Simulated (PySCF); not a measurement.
# NMR parameters of In(TeMe2)Cl3

In(TeMe2)Cl3, C2H6Cl3InTe, point group C1.

Geometry (Å), atoms numbered from 1 in this order:
```xyz
13

In    0.7110    0.8716   -1.8572
Te    0.6196    0.7195    1.0276
C     0.9341   -1.4017    1.0869
C    -1.5209    0.6040    0.9003
H     0.4253   -1.8350    0.2153
H     0.5357   -1.7917    2.0314
H     2.0163   -1.5754    1.0275
H    -1.7637   -0.1808    0.1714
H    -1.9322    0.3871    1.8933
H    -1.8668    1.5782    0.5306
Cl    2.9398    0.8503   -2.5843
Cl   -0.5403    2.8408   -2.1793
Cl   -0.5273   -1.1191   -2.2414
```

GIAO calculations in PySCF 2.14 on the PBE0-D3(BJ)/def2-SVP structure: isolated species, scalar relativity only through the core potential, equivalent atoms averaged; basis pcSseg-1 (def2-TZVP on In, def2-TZVP on Te).

Task: Give the isotropic shieldings (ppm) with PBE0, wB97X-D.

Result: 
```
             atoms                        environment   PBE0  wB97X-D
    Cl11/Cl12/Cl13              chlorine bonded to In    950      970
             C3/C4           carbon bonded to Te, 3 H  175.1    177.0
H5/H6/H7/H8/H9/H10  hydrogen on a carbon bonded to Te  29.19    29.38
HOMO–LUMO gap (eV)                                  –   5.94     9.28
```

Task: And the chemical shifts, against references computed in the same way?

Result: 
```
             atoms  nucleus, reference  PBE0  wB97X-D
    Cl11/Cl12/Cl13      $^{35}$Cl, HCl    -7      -31
             C3/C4       $^{13}$C, TMS   9.4      7.6
H5/H6/H7/H8/H9/H10        $^{1}$H, TMS  2.08     2.00
```

Task: Which part of the shielding of Cl11/Cl12/Cl13 depends on the functional?

Result: Diamagnetic: PBE0 1149, wB97X-D 1149 ppm; paramagnetic: PBE0 -199, wB97X-D -179 ppm. The diamagnetic part, set mainly by inner electrons, hardly moves; the paramagnetic part goes with low-lying magnetically allowed excitations and carries the spread.

In, Te is described by an effective core potential, so it has no shielding of its own here; spin–orbit effects on the atoms bonded to it, which can be large, are absent, and the values of these neighbours are rough. The averaged Cl atoms aren't alike in the static structure (σ from 938 to 972 ppm); the average presumes fast exchange among these sites.

Time and hardware: of two timed runs behind this (inputs of 13 atoms), the shorter needed 75 s of wall time and the longer 82 s, on one thread of Arm Neoverse V1. The hosts were shared with other jobs, which can slow a run.
